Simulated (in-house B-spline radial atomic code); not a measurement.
# Bh7+: [Rn] 5f14

Computed with a radial B-spline atomic code at the basis-set limit: Dirac-Kohn-Sham B3LYP, spherical fractional occupations, Fermi nucleus of rms radius 5.97332 fm.

Z_r = [3n² - l(l+1)]/(2<r>); Z_e = n√(-2ε); the last column is Slater's effective charge. Values are occupation-weighted means over j. An effective charge above Z reflects the relativistic contraction of the inner shells.

| shell | electrons | ε (eV) | <r> (bohr) | Z_r | Z_e | Slater |
| --- | --- | --- | --- | --- | --- | --- |
| 1s | 2 | -169530 | 0.0107 | 140.19 | 111.63 | 106.70 |
| 2s | 2 | -33806 | 0.04394 | 136.55 | 99.69 | 102.85 |
| 2p | 6 | -27255 | 0.04289 | 116.58 | 89.51 | 102.85 |
| 3s | 2 | -9017.4 | 0.1157 | 116.67 | 77.23 | 95.75 |
| 3p | 6 | -7219.6 | 0.1223 | 102.22 | 69.11 | 95.75 |
| 3d | 10 | -5617.6 | 0.1146 | 91.63 | 60.96 | 85.85 |
| 4s | 2 | -2574.8 | 0.2487 | 96.51 | 55.03 | 79.25 |
| 4p | 6 | -1979.7 | 0.2721 | 84.54 | 48.25 | 79.25 |
| 4d | 10 | -1391.6 | 0.2847 | 73.76 | 40.45 | 67.85 |
| 4f | 14 | -886.21 | 0.2724 | 66.07 | 32.28 | 56.45 |
| 5s | 2 | -700.65 | 0.4979 | 75.32 | 35.88 | 49.35 |
| 5p | 6 | -501.96 | 0.5642 | 64.69 | 30.37 | 49.35 |
| 5d | 10 | -297.1 | 0.6506 | 53.02 | 23.36 | 35.85 |
| 6s | 2 | -185.82 | 1.044 | 51.71 | 22.17 | 17.35 |
| 6p | 6 | -132.59 | 1.258 | 42.14 | 18.73 | 17.35 |
| 5f | 14 | -124.55 | 0.8193 | 38.45 | 15.13 | 24.45 |

The least bound orbital is 6p3/2 at -122.4 eV, and it is also the most diffuse (<r> = 1.326 bohr).

Spin-orbit splittings of the orbital energies (j = l + 1/2 above j = l - 1/2 when positive): 2p 8392 eV, 3p 2011 eV, 3d 362.6 eV, 4p 563.3 eV, 4d 95.35 eV, 4f 27.42 eV, 5p 154.7 eV, 5d 22.54 eV, 6p 30.57 eV, 5f 4.198 eV.

For the 1s electron the small component carries 18.3 % of the norm, the zero-frequency Breit interaction raises the level by 883.7 eV, self-energy by 673.2 eV, and vacuum polarisation lowers it by 216.1 eV.

Time and hardware: the run behind this took 2.8 s (wall time) on one thread (processor not recorded).
